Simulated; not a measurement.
Minus the highest occupied eigenvalue as an estimate of the ionisation energy, Ac60+ to Ac79+. The LB94 potential has the -1/r tail that LDA and GGA lack but no energy functional. Calculated with a radial shooting solver on a logarithmic mesh with Libxc functionals: Dirac Kohn-Sham, LB94 model potential, spin-unpolarised, spherical densities, finite nucleus; open shells fill j = l - 1/2 first; Fermi nuclear charge, rms radius 5.6697 fm.

| species | configuration | HOMO | -e(HOMO) (eV) | <r> (bohr) | IE, NIST (eV) | kind |
|---|---|---|---|---|---|---|
| Ac60+ | [Ar] 3d10 4s1 | 4s1/2 | 4207.2 | 0.297 | 4175 | semi-emp. |
| Ac61+ | [Ar] 3d10 | 3d5/2 | 6742.1 | 0.141 | 6767 | theory |
| Ac62+ | [Ar] 3d9 | 3d5/2 | 6905.9 | 0.140 | 6923 | theory |
| Ac63+ | [Ar] 3d8 | 3d5/2 | 7071.2 | 0.140 | 7088 | theory |
| Ac64+ | [Ar] 3d7 | 3d5/2 | 7238.1 | 0.139 | 7265 | theory |
| Ac65+ | [Ar] 3d6 | 3d5/2 | 7406.4 | 0.138 | 7430 | theory |
| Ac66+ | [Ar] 3d5 | 3d5/2 | 7576.1 | 0.137 | 7600 | theory |
| Ac67+ | [Ar] 3d4 | 3d3/2 | 7929.1 | 0.132 | 7950 | theory |
| Ac68+ | [Ar] 3d3 | 3d3/2 | 8107.3 | 0.131 | 8120 | theory |
| Ac69+ | [Ar] 3d2 | 3d3/2 | 8287.0 | 0.130 | 8310 | theory |
| Ac70+ | [Ar] 3d1 | 3d3/2 | 8468.1 | 0.129 | 8480 | theory |
| Ac71+ | [Ar] | 3p3/2 | 8974.2 | 0.151 | 8970 | theory |
| Ac72+ | [Ne] 3s2 3p5 | 3p3/2 | 9131.1 | 0.150 | 9120 | theory |
| Ac73+ | [Ne] 3s2 3p4 | 3p3/2 | 9288.8 | 0.150 | 9290 | theory |
| Ac74+ | [Ne] 3s2 3p3 | 3p3/2 | 9447.6 | 0.149 | 9440 | theory |
| Ac75+ | [Ne] 3s2 3p2 | 3p1/2 | 10517.5 | 0.134 | 10480 | theory |
| Ac76+ | [Ne] 3s2 3p1 | 3p1/2 | 10694.5 | 0.133 | 10660 | theory |
| Ac77+ | [Ne] 3s2 | 3s1/2 | 11075.6 | 0.143 | 11030 | theory |
| Ac78+ | [Ne] 3s1 | 3s1/2 | 11241.5 | 0.142 | 11200 | theory |
| Ac79+ | [Ne] | 2p3/2 | 23463 | 0.0570 | 23480 | theory |

Reference values: NIST Atomic Spectra Database (exp. = measured, semi-emp. = semi-empirical, theory = theoretical value adopted there). Spin polarisation and multiplet splitting are left out.

Beside tabulated values, note that spin-unpolarised runs miss the spin-polarisation part of the exchange energy of open shells.

Time and hardware: 20 timed runs behind this needed 0.04 to 0.08 s of wall time each (median 0.07 s), on one thread (processor not recorded).
